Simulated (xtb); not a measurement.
xtb input:

```bash
xtb mol.xyz --gfn 2 --ohess tight --chrg 1 --uhf 0
```
mol.xyz:
```
11

N      1.64507258     0.21013973    -0.07202387
Si    -0.22680613    -0.02881985     0.04959161
O     -0.29887217    -0.74735337     1.48575182
O     -0.44376018    -1.00674027    -1.25492443
O     -0.68645721     1.48595130    -0.14111470
H      2.14507365    -0.59900760     0.21048480
H      1.99141456     1.06343064     0.47416119
H      1.95643231     0.43998123    -1.07652836
H     -0.86251859    -0.41521941     2.19217530
H     -0.94370757    -1.80417744    -1.18575472
H     -1.38939755     1.81379154    -0.70308190
```

Task: Which total energy does the run end on?

Result: -19.65308 Eh (GFN2-xTB).
